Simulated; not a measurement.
Results of a calculation; reference values are marked as such.
Species: Ne4+. Configuration: [He] 2s2 2p2. Code: a radial shooting solver on a logarithmic mesh with Libxc functionals. Model: scalar-relativistic Kohn-Sham, r2SCAN, spin-polarised, spherical densities, finite nucleus; open shells are filled with parallel spins first; meta-GGA in the generalised Kohn-Sham scheme; Fermi nuclear charge, rms radius 3.0055 fm.

Radial electron density D(r) = 4 pi r^2 rho(r):

r (bohr),D(r) (e/bohr),spin D(r)
0.006127,0.2690,0.00000933
0.006744,0.3218,0.0000122
0.007483,0.3902,0.0000164
0.008237,0.4654,0.0000218
0.00914,0.5625,0.0000300
0.01006,0.6688,0.0000405
0.01116,0.8050,0.0000568
0.01229,0.9533,0.0000780
0.01353,1.126,0.000108
0.01501,1.345,0.000154
0.01652,1.581,0.000216
0.01833,1.876,0.000312
0.02018,2.190,0.000439
0.02239,2.578,0.000638
0.02465,2.985,0.000901
0.02735,3.481,0.00131
0.0301,3.990,0.00186
0.03314,4.549,0.00262
0.03677,5.207,0.00381
0.04047,5.858,0.00536
0.04491,6.599,0.00775
0.04943,7.305,0.0109
0.05485,8.073,0.0156
0.06038,8.762,0.0217
0.067,9.459,0.0308
0.07375,10.02,0.0424
0.08118,10.49,0.0580
0.09007,10.83,0.0810
0.09915,10.98,0.109
0.11,10.93,0.150
0.1211,10.67,0.199
0.1344,10.17,0.268
0.1479,9.517,0.349
0.1641,8.644,0.459
0.1807,7.740,0.583
0.1989,6.807,0.732
0.2207,5.847,0.923
0.2429,5.083,1.13
0.2695,4.459,1.38
0.2967,4.115,1.62
0.3292,4.006,1.90
0.3624,4.126,2.15
0.4021,4.438,2.40
0.4426,4.809,2.59
0.4872,5.168,2.71
0.5406,5.443,2.75
0.595,5.517,2.69
0.6603,5.353,2.52
0.7268,4.971,2.27
0.8064,4.342,1.94
0.8877,3.629,1.59
0.985,2.803,1.21
1.084,2.072,0.884
1.193,1.433,0.608
1.324,0.8865,0.375
1.458,0.5243,0.222
1.617,0.2694,0.115
1.78,0.1323,0.0571
1.976,0.05457,0.0240
2.175,0.02149,0.00969
2.413,0.006831,0.00318
2.656,0.002068,0.00100

D(r) has 2 maxima, at r = 0.102, 0.586 bohr, and minima at 0.327 bohr, inside which lie 2.19 electrons.

The calculation behind this took 0.09 s (wall time) on one thread (processor not recorded).
